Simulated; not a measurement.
Born–Oppenheimer molecular dynamics of ClH5OSi2 (9 atoms, charge 0, multiplicity 1). It goes on from the last frame of an earlier run, with new velocities.

The calculation used RKS PBE0/STO-3G.

```yaml
ensemble: NVE (Milne-controlled integrator)
time_step: 0.5 fs
steps_asked: 250
starting_velocities_drawn_for: 300 K
seed: 234561
```

Frames 1 fs apart, positions in Å, forces in eV/Å.

Velocities at 75 fs (Å/ps):

```
Si -0.17 2.45 -4.62
Cl -1.15 -1.15 2.93
H 4.92 3.86 -16.22
O 2.35 2.26 2.02
Si 1.20 -1.08 -0.98
H -21.61 -4.17 10.27
H 6.09 -7.99 8.59
H -7.07 -1.04 -5.27
H -7.77 -24.34 23.69
```

```xyz
9
Properties=species:S:1:pos:R:3:forces:R:3 time_fs=75 energy_less_start_eV=0.070 T=222
Si 0.087 -0.004 -0.194 -0.49 -0.07 0.43
Cl -0.604 -0.477 1.830 0.43 0.04 -1.18
H 1.551 0.225 -0.079 -1.01 -0.02 -0.18
O -0.744 1.350 -0.693 1.06 -0.07 0.42
Si -2.418 1.459 -0.892 0.57 -0.80 0.15
H -3.178 0.501 -0.123 -0.03 -0.07 0.06
H -2.697 2.774 -0.427 -0.47 0.63 -0.16
H -2.627 1.191 -2.291 -0.40 0.28 -0.25
H -0.263 -1.096 -1.125 0.33 0.07 0.69
9
Properties=species:S:1:pos:R:3:forces:R:3 time_fs=76 energy_less_start_eV=0.062 T=231
Si 0.086 -0.002 -0.198 -0.46 -0.30 0.62
Cl -0.605 -0.478 1.833 0.49 0.10 -1.26
H 1.551 0.229 -0.096 -1.00 -0.02 -0.15
O -0.742 1.353 -0.691 0.92 -0.06 0.33
Si -2.416 1.458 -0.893 0.23 -1.10 0.29
H -3.199 0.497 -0.113 0.28 0.22 -0.20
H -2.693 2.769 -0.419 -0.47 0.67 -0.17
H -2.636 1.192 -2.297 -0.33 0.31 -0.08
H -0.269 -1.120 -1.098 0.33 0.19 0.64
9
Properties=species:S:1:pos:R:3:forces:R:3 time_fs=77 energy_less_start_eV=0.047 T=248
Si 0.086 0.000 -0.203 -0.58 -0.50 0.85
Cl -0.606 -0.480 1.835 0.53 0.16 -1.33
H 1.542 0.233 -0.114 -0.79 0.00 -0.12
O -0.738 1.355 -0.689 0.75 -0.03 0.22
Si -2.415 1.456 -0.894 -0.09 -1.15 0.40
H -3.218 0.495 -0.105 0.53 0.42 -0.41
H -2.694 2.770 -0.413 -0.41 0.54 -0.24
H -2.648 1.195 -2.304 -0.24 0.33 0.10
H -0.272 -1.142 -1.065 0.30 0.23 0.51
9
Properties=species:S:1:pos:R:3:forces:R:3 time_fs=78 energy_less_start_eV=0.030 T=267
Si 0.085 0.003 -0.207 -0.83 -0.66 1.13
Cl -0.607 -0.481 1.837 0.58 0.22 -1.38
H 1.525 0.236 -0.134 -0.41 0.05 -0.07
O -0.735 1.357 -0.686 0.55 0.01 0.10
Si -2.414 1.454 -0.895 -0.35 -0.93 0.47
H -3.231 0.497 -0.100 0.68 0.50 -0.51
H -2.699 2.777 -0.409 -0.32 0.27 -0.33
H -2.663 1.201 -2.310 -0.15 0.32 0.26
H -0.272 -1.162 -1.028 0.25 0.21 0.33
9
Properties=species:S:1:pos:R:3:forces:R:3 time_fs=79 energy_less_start_eV=0.020 T=278
Si 0.084 0.004 -0.210 -1.16 -0.78 1.42
Cl -0.608 -0.482 1.839 0.61 0.28 -1.42
H 1.504 0.240 -0.154 0.09 0.12 -0.02
O -0.731 1.359 -0.684 0.34 0.07 -0.02
Si -2.412 1.452 -0.895 -0.49 -0.52 0.48
H -3.238 0.504 -0.101 0.71 0.45 -0.49
H -2.706 2.786 -0.408 -0.21 -0.04 -0.42
H -2.679 1.211 -2.314 -0.06 0.30 0.36
H -0.270 -1.180 -0.987 0.18 0.12 0.11
9
Properties=species:S:1:pos:R:3:forces:R:3 time_fs=80 energy_less_start_eV=0.021 T=277
Si 0.083 0.006 -0.213 -1.47 -0.87 1.70
Cl -0.608 -0.483 1.840 0.64 0.34 -1.43
H 1.484 0.245 -0.175 0.58 0.19 0.02
O -0.727 1.361 -0.681 0.11 0.13 -0.14
Si -2.411 1.450 -0.896 -0.51 0.01 0.43
H -3.239 0.515 -0.106 0.63 0.27 -0.37
H -2.716 2.795 -0.411 -0.10 -0.31 -0.49
H -2.695 1.223 -2.314 0.02 0.25 0.38
H -0.266 -1.197 -0.945 0.10 0.01 -0.11
9
Properties=species:S:1:pos:R:3:forces:R:3 time_fs=81 energy_less_start_eV=0.032 T=264
Si 0.081 0.007 -0.216 -1.62 -0.95 1.96
Cl -0.608 -0.483 1.841 0.67 0.39 -1.44
H 1.470 0.252 -0.195 0.92 0.23 0.05
O -0.722 1.364 -0.679 -0.12 0.19 -0.26
Si -2.410 1.447 -0.896 -0.38 0.56 0.32
H -3.233 0.528 -0.114 0.44 -0.01 -0.16
H -2.726 2.800 -0.419 -0.01 -0.49 -0.50
H -2.711 1.238 -2.311 0.08 0.18 0.32
H -0.261 -1.214 -0.903 0.02 -0.09 -0.30
9
Properties=species:S:1:pos:R:3:forces:R:3 time_fs=82 energy_less_start_eV=0.046 T=249
Si 0.079 0.008 -0.218 -1.50 -1.02 2.14
Cl -0.608 -0.484 1.841 0.68 0.44 -1.42
H 1.465 0.262 -0.215 0.99 0.22 0.07
O -0.718 1.366 -0.676 -0.34 0.25 -0.36
Si -2.410 1.445 -0.896 -0.15 1.05 0.16
H -3.224 0.541 -0.124 0.18 -0.34 0.12
H -2.737 2.802 -0.432 0.05 -0.55 -0.45
H -2.727 1.254 -2.304 0.12 0.09 0.20
H -0.256 -1.231 -0.865 -0.03 -0.14 -0.45
9
Properties=species:S:1:pos:R:3:forces:R:3 time_fs=83 energy_less_start_eV=0.060 T=233
Si 0.076 0.009 -0.219 -1.11 -1.10 2.25
Cl -0.608 -0.485 1.842 0.69 0.48 -1.39
H 1.468 0.273 -0.234 0.75 0.16 0.09
O -0.714 1.369 -0.674 -0.54 0.30 -0.46
Si -2.409 1.443 -0.896 0.13 1.40 -0.01
H -3.212 0.551 -0.133 -0.08 -0.67 0.39
H -2.747 2.798 -0.449 0.07 -0.47 -0.35
H -2.741 1.272 -2.296 0.15 0.00 0.02
H -0.251 -1.250 -0.832 -0.06 -0.10 -0.54
9
Properties=species:S:1:pos:R:3:forces:R:3 time_fs=84 energy_less_start_eV=0.076 T=216
Si 0.073 0.009 -0.219 -0.55 -1.19 2.26
Cl -0.608 -0.485 1.841 0.69 0.52 -1.35
H 1.479 0.285 -0.253 0.31 0.05 0.12
O -0.710 1.371 -0.673 -0.72 0.34 -0.53
Si -2.408 1.441 -0.896 0.36 1.50 -0.13
H -3.202 0.555 -0.138 -0.26 -0.88 0.57
H -2.757 2.789 -0.469 0.06 -0.26 -0.20
H -2.754 1.289 -2.288 0.16 -0.10 -0.16
H -0.247 -1.270 -0.803 -0.06 0.02 -0.58
9
Properties=species:S:1:pos:R:3:forces:R:3 time_fs=85 energy_less_start_eV=0.095 T=195
Si 0.069 0.009 -0.219 0.03 -1.29 2.21
Cl -0.608 -0.486 1.841 0.68 0.55 -1.30
H 1.492 0.298 -0.270 -0.18 -0.08 0.16
O -0.707 1.375 -0.671 -0.85 0.36 -0.59
Si -2.407 1.440 -0.896 0.45 1.33 -0.16
H -3.193 0.550 -0.138 -0.28 -0.90 0.60
H -2.766 2.779 -0.491 0.02 0.03 -0.01
H -2.765 1.305 -2.281 0.18 -0.20 -0.31
H -0.243 -1.289 -0.780 -0.05 0.20 -0.58
9
Properties=species:S:1:pos:R:3:forces:R:3 time_fs=86 energy_less_start_eV=0.116 T=171
Si 0.066 0.009 -0.218 0.51 -1.37 2.10
Cl -0.607 -0.486 1.840 0.67 0.57 -1.25
H 1.504 0.311 -0.286 -0.60 -0.19 0.21
O -0.705 1.378 -0.670 -0.94 0.36 -0.62
Si -2.406 1.440 -0.897 0.38 0.92 -0.11
H -3.187 0.537 -0.132 -0.15 -0.72 0.46
H -2.775 2.768 -0.513 -0.03 0.34 0.17
H -2.775 1.320 -2.277 0.20 -0.29 -0.39
H -0.240 -1.307 -0.762 -0.03 0.39 -0.57
```

Of the whole run (125 fs, mean temperature of the second half 252 K): The conserved energy stayed within 0.0046 meV per atom of its start (net change -0.0027 meV per atom), so the integration is sound. A run of 0.12 ps of so small a system gives no equilibrium averages. Limits of this set-up: minimal basis.

The run took 6 min on 1 thread of Intel(R) Xeon(R) Platinum 8488C (Sapphire Rapids), with other jobs on the host, peak memory 0.11 GiB.
